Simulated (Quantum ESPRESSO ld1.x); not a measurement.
ld1.x (Quantum ESPRESSO 7.5) input

```
 &input
    atom='Pa',
    iswitch=1,
    rel=1,
    dft='PZ',
    config='[Rn] 5f1 7s0 6d0 7p0 6f0',
    verbosity='high',
    prefix='ld1',
    max_out_wfc=37,
    file_charge='ld1.rho',
 /
```

Command: `OMP_NUM_THREADS=1 ld1.x < ld1.in > ld1.out`

Output:

```
     Program LD1 v.7.5 starts

     --------------------------- All-electron run ----------------------------

     scalar relativistic calculation

     atomic number is 91.00
     dft =PZ   lsd =0 sic =0 latt =0  beta=0.20 tr2=1.0E-14
     Exchange-correlation= PZ
                           (   1   1   0   0   0   0   0)
     mesh =2141 r(mesh) = 100.39782 a.u. xmin = -8.00 dx = 0.00800
     1 Ry =  13.60569312 eV, c = 137.03599908

     n l     nl                  e(Ry)          e(Ha)          e(eV)
     1 0     1S 1( 2.00)   -8305.976507657   -4152.988253828-113008.5674500
     2 0     2S 1( 2.00)   -1548.883756662    -774.441878331 -21073.6370763
     2 1     2P 1( 6.00)   -1291.742956358    -645.871478179 -17575.0582580
     3 0     3S 1( 2.00)    -391.644700401    -195.822350200  -5328.5976069
     3 1     3P 1( 6.00)    -320.108003873    -160.054001937  -4355.2912669
     4 0     4S 1( 2.00)    -101.088672161     -50.544336081  -1375.3814516
     4 1     4P 1( 6.00)     -77.717116540     -38.858558270  -1057.3952380
     3 2     3D 1(10.00)    -257.103771552    -128.551885776  -3498.0750165
     5 0     5S 1( 2.00)     -24.474772430     -12.237386215   -332.9962429
     5 1     5P 1( 6.00)     -17.271101755      -8.635550877   -234.9853104
     4 2     4D 1(10.00)     -53.893750300     -26.946875150   -733.2618278
     6 0     6S 1( 2.00)      -6.006103591      -3.003051795    -81.7172023
     5 2     5D 1(10.00)      -9.622950001      -4.811475001   -130.9269047
     4 3     4F 1(14.00)     -28.495189269     -14.247594634   -387.6968007
     6 1     6P 1( 6.00)      -4.181541090      -2.090770545    -56.8927648
     5 3     5F 1( 1.00)      -2.810033149      -1.405016575    -38.2324487
     7 0     7S 1( 0.00)      -2.200767574      -1.100383787    -29.9429682
     6 2     6D 1( 0.00)      -2.377064670      -1.188532335    -32.3416124
     7 1     7P 1( 0.00)      -1.677655480      -0.838827740    -22.8256656
     6 3     6F 1( 0.00)      -1.105805393      -0.552902696    -15.0452488

     final scf error:  4.7E-15 reached in  21 iterations

     Etot =  -54379.524752 Ry,  -27189.762376 Ha, -739871.125951 eV

     Ekin =   63729.838646 Ry,   31864.919323 Ha,  867088.627393 eV
     Encl = -137256.764530 Ry,  -68628.382265 Ha,-1867473.417250 eV
     Eh   =   20043.233789 Ry,   10021.616895 Ha,  272702.088131 eV
     Exc  =    -895.832657 Ry,    -447.916329 Ha,  -12188.424225 eV

     normalization and overlap integrals

     s(1S/1S) =  1.000000  <r> =   0.0139  <r2> =    0.0003  r(max) =   0.0083
     s(1S/2S) = -0.052712
     s(1S/3S) = -0.023052
     s(1S/4S) = -0.011694
     s(1S/5S) = -0.005848
     s(1S/6S) = -0.002678
     s(1S/7S) = -0.001309
     s(2S/2S) =  1.000000  <r> =   0.0582  <r2> =    0.0040  r(max) =   0.0491
     s(2S/3S) = -0.015157
     s(2S/4S) = -0.007310
     s(2S/5S) = -0.003612
     s(2S/6S) = -0.001649
     s(2S/7S) = -0.000806
     s(2P/2P) =  1.000000  <r> =   0.0541  <r2> =    0.0036  r(max) =   0.0418
     s(2P/3P) = -0.011453
     s(2P/4P) = -0.005263
     s(2P/5P) = -0.002487
     s(2P/6P) = -0.001053
     s(2P/7P) = -0.000533
     s(3S/3S) =  1.000000  <r> =   0.1503  <r2> =    0.0259  r(max) =   0.1388
     s(3S/4S) = -0.005424
     s(3S/5S) = -0.002575
     s(3S/6S) = -0.001166
     s(3S/7S) = -0.000569
     s(3P/3P) =  1.000000  <r> =   0.1543  <r2> =    0.0276  r(max) =   0.1410
     s(3P/4P) = -0.004459
     s(3P/5P) = -0.002025
     s(3P/6P) = -0.000851
     s(3P/7P) = -0.000430
     s(4S/4S) =  1.000000  <r> =   0.3260  <r2> =    0.1199  r(max) =   0.3089
     s(4S/5S) = -0.001879
     s(4S/6S) = -0.000829
     s(4S/7S) = -0.000402
     s(4P/4P) =  1.000000  <r> =   0.3509  <r2> =    0.1398  r(max) =   0.3293
     s(4P/5P) = -0.001510
     s(4P/6P) = -0.000619
     s(4P/7P) = -0.000312
     s(3D/3D) =  1.000000  <r> =   0.1403  <r2> =    0.0230  r(max) =   0.1155
     s(3D/4D) = -0.003280
     s(3D/5D) = -0.001314
     s(3D/6D) = -0.000473
     s(5S/5S) =  1.000000  <r> =   0.6810  <r2> =    0.5182  r(max) =   0.6448
     s(5S/6S) = -0.000545
     s(5S/7S) = -0.000260
     s(5P/5P) =  1.000000  <r> =   0.7668  <r2> =    0.6597  r(max) =   0.7154
     s(5P/6P) = -0.000399
     s(5P/7P) = -0.000197
     s(4D/4D) =  1.000000  <r> =   0.3644  <r2> =    0.1528  r(max) =   0.3346
     s(4D/5D) = -0.001092
     s(4D/6D) = -0.000385
     s(6S/6S) =  1.000000  <r> =   1.4753  <r2> =    2.4232  r(max) =   1.3677
     s(6S/7S) = -0.000147
     s(5D/5D) =  1.000000  <r> =   0.9028  <r2> =    0.9249  r(max) =   0.8131
     s(5D/6D) = -0.000237
     s(4F/4F) =  1.000000  <r> =   0.3622  <r2> =    0.1539  r(max) =   0.2897
     s(4F/5F) = -0.000538
     s(4F/6F) = -0.000196
     s(6P/6P) =  1.000000  <r> =   1.7660  <r2> =    3.4794  r(max) =   1.6179
     s(6P/7P) = -0.000105
     s(5F/5F) =  1.000000  <r> =   1.3844  <r2> =    2.2775  r(max) =   1.0845
     s(5F/6F) = -0.000101
     s(7S/7S) =  1.000000  <r> =   3.0607  <r2> =   10.3715  r(max) =   2.9245
     s(6D/6D) =  1.000000  <r> =   2.3777  <r2> =    6.3327  r(max) =   2.1237
     s(7P/7P) =  1.000000  <r> =   3.6560  <r2> =   14.8396  r(max) =   3.5154
     s(6F/6F) =  1.000000  <r> =   4.0901  <r2> =   18.8925  r(max) =   3.7178

     ------------------------ End of All-electron run ------------------------
```

Run on one thread of a shared host, so times are rough (Intel(R) Xeon(R) Processor @ 2.60GHz): 0.47 s of CPU time, 1.8 s wall, 21 iterations on 2141 mesh points.
